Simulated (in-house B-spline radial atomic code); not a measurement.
RPA and G0W0 for the polonium ion Po⁴⁺, [Xe] 4f14 5d10 6s2, as one setting changes: the share of exact exchange in the PBE hybrid start. A dash marks a level of low quasi-particle weight. Computed with a B-spline radial code for spherical atoms: all electrons, scalar-relativistic (spin-free one-electron X2C), finite nucleus, each spin shell either full or empty, empty states to l = 9 with an (l + 1/2)⁻⁴ tail; G0W0 by contour deformation at full frequency.

Without the two-electron picture change, the correlation of inner shells comes somewhat too large for so heavy an element.

```json
{"share of exact exchange in the PBE hybrid start": "0", "mean-field level (eV)": "-53.74", "G0W0 level (eV)": "6s -59.54", "RPA correlation (Eh)": "-7.3196"}
{"share of exact exchange in the PBE hybrid start": "0.1", "mean-field level (eV)": "-54.17", "G0W0 level (eV)": "6s -59.48", "RPA correlation (Eh)": "-7.2713"}
{"share of exact exchange in the PBE hybrid start": "0.2", "mean-field level (eV)": "?", "G0W0 level (eV)": "?", "RPA correlation (Eh)": "?"}
{"share of exact exchange in the PBE hybrid start": "0.3", "mean-field level (eV)": "-55.03", "G0W0 level (eV)": "6s -59.38", "RPA correlation (Eh)": "-7.1783"}
{"share of exact exchange in the PBE hybrid start": "0.4", "mean-field level (eV)": "-55.46", "G0W0 level (eV)": "6s -59.33", "RPA correlation (Eh)": "-7.1334"}
{"share of exact exchange in the PBE hybrid start": "0.5", "mean-field level (eV)": "-55.89", "G0W0 level (eV)": "6s -59.28", "RPA correlation (Eh)": "-7.0895"}
{"share of exact exchange in the PBE hybrid start": "0.6", "mean-field level (eV)": "-56.31", "G0W0 level (eV)": "6s -59.24", "RPA correlation (Eh)": "-7.0465"}
{"share of exact exchange in the PBE hybrid start": "0.7", "mean-field level (eV)": "?", "G0W0 level (eV)": "?", "RPA correlation (Eh)": "?"}
{"share of exact exchange in the PBE hybrid start": "0.8", "mean-field level (eV)": "-57.15", "G0W0 level (eV)": "6s -59.14", "RPA correlation (Eh)": "-6.9631"}
{"share of exact exchange in the PBE hybrid start": "0.9", "mean-field level (eV)": "-57.57", "G0W0 level (eV)": "6s -59.09", "RPA correlation (Eh)": "-6.9226"}
{"share of exact exchange in the PBE hybrid start": "1", "mean-field level (eV)": "-57.99", "G0W0 level (eV)": "6s -59.05", "RPA correlation (Eh)": "-6.883"}
```

What belongs in the row for 0.2?

mean-field level (eV): -54.60; G0W0 level (eV): 6s -59.43; RPA correlation (Eh): -7.2243.

What belongs in the row for 0.7?

mean-field level (eV): -56.73; G0W0 level (eV): 6s -59.19; RPA correlation (Eh): -7.0043.

Cost: 4 timed runs behind this took 14 s of wall time each, on one thread (processor not recorded).
